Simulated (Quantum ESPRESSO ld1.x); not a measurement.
The francium ion Fr28+, 59 electrons, occupied as [Kr] 4d10 4f13. All-electron calculation, non-relativistic Kohn-Sham, LDA (Slater exchange, VWN5 correlation), spin-unpolarised, spherical densities, point nucleus; relativity is left out, which matters for an element this heavy. Program: ld1.x of Quantum ESPRESSO 7.5.

Normalised radial functions P(r) = r R(r), r in bohr:

| r | 4f | 5s | 5p |
|---|---|---|---|
| 0.001274 | 0.0000 | 0.0880 | 0.0031 |
| 0.001448 | 0.0000 | 0.0984 | 0.0039 |
| 0.001658 | 0.0000 | 0.1106 | 0.0051 |
| 0.001885 | 0.0000 | 0.1231 | 0.0065 |
| 0.002142 | 0.0000 | 0.1367 | 0.0083 |
| 0.002454 | 0.0000 | 0.1522 | 0.0108 |
| 0.002789 | 0.0000 | 0.1676 | 0.0137 |
| 0.003196 | 0.0000 | 0.1848 | 0.0177 |
| 0.003632 | 0.0000 | 0.2014 | 0.0224 |
| 0.004161 | 0.0000 | 0.2192 | 0.0287 |
| 0.00473 | 0.0000 | 0.2355 | 0.0362 |
| 0.005419 | 0.0000 | 0.2517 | 0.0460 |
| 0.006159 | 0.0000 | 0.2649 | 0.0575 |
| 0.007 | 0.0001 | 0.2752 | 0.0716 |
| 0.008019 | 0.0001 | 0.2814 | 0.0897 |
| 0.009114 | 0.0002 | 0.2814 | 0.1103 |
| 0.01044 | 0.0003 | 0.2734 | 0.1364 |
| 0.01187 | 0.0004 | 0.2564 | 0.1650 |
| 0.0136 | 0.0007 | 0.2263 | 0.2000 |
| 0.01545 | 0.0012 | 0.1852 | 0.2369 |
| 0.0177 | 0.0020 | 0.1268 | 0.2796 |
| 0.02012 | 0.0031 | 0.0577 | 0.3215 |
| 0.02287 | 0.0049 | -0.0238 | 0.3629 |
| 0.0262 | 0.0079 | -0.1208 | 0.4028 |
| 0.02978 | 0.0123 | -0.2166 | 0.4317 |
| 0.03412 | 0.0194 | -0.3143 | 0.4472 |
| 0.03878 | 0.0295 | -0.3918 | 0.4407 |
| 0.04443 | 0.0456 | -0.4449 | 0.4039 |
| 0.05049 | 0.0678 | -0.4540 | 0.3351 |
| 0.05785 | 0.1017 | -0.4074 | 0.2221 |
| 0.06575 | 0.1466 | -0.3037 | 0.0793 |
| 0.07473 | 0.2078 | -0.1437 | -0.0910 |
| 0.08561 | 0.2948 | 0.0734 | -0.2846 |
| 0.0973 | 0.4010 | 0.2942 | -0.4536 |
| 0.1115 | 0.5424 | 0.5020 | -0.5843 |
| 0.1267 | 0.7023 | 0.6247 | -0.6275 |
| 0.1452 | 0.8969 | 0.6298 | -0.5586 |
| 0.165 | 1.0948 | 0.4905 | -0.3750 |
| 0.189 | 1.3059 | 0.1963 | -0.0702 |
| 0.2148 | 1.4868 | -0.1708 | 0.2736 |
| 0.2442 | 1.6298 | -0.5433 | 0.6015 |
| 0.2797 | 1.7181 | -0.8336 | 0.8408 |
| 0.3179 | 1.7260 | -0.9119 | 0.8870 |
| 0.3643 | 1.6478 | -0.7313 | 0.7016 |
| 0.414 | 1.4980 | -0.3278 | 0.3201 |
| 0.4743 | 1.2751 | 0.2567 | -0.2275 |
| 0.5391 | 1.0291 | 0.8187 | -0.7616 |
| 0.6176 | 0.7596 | 1.2733 | -1.2111 |
| 0.7019 | 0.5257 | 1.4651 | -1.4246 |
| 0.7978 | 0.3317 | 1.4048 | -1.4016 |
| 0.914 | 0.1808 | 1.1299 | -1.1642 |
| 1.039 | 0.0899 | 0.7857 | -0.8387 |
| 1.19 | 0.0366 | 0.4488 | -0.5003 |
| 1.353 | 0.0133 | 0.2222 | -0.2595 |
| 1.55 | 0.0037 | 0.0858 | -0.1060 |
| 1.761 | 0.0009 | 0.0283 | -0.0371 |
| 2.018 | 0.0001 | 0.0067 | -0.0095 |
| 2.294 | 0.0000 | 0.0013 | -0.0020 |

4f: eigenvalue -1007.5 eV, 0 radial nodes, <r> = 0.369 bohr, 90 % of the charge inside 0.565 bohr. 5s (empty): eigenvalue -812.15 eV, 4 radial nodes at r = 0.0221, 0.0820, 0.203, 0.448 bohr, <r> = 0.728 bohr, 90 % of the charge inside 1.01 bohr. 5p (empty): eigenvalue -762.60 eV, 3 radial nodes at r = 0.0699, 0.194, 0.449 bohr, <r> = 0.743 bohr, 90 % of the charge inside 1.04 bohr.

Cost: the calculation behind this took 1.3 s of wall time on one thread (processor not recorded).
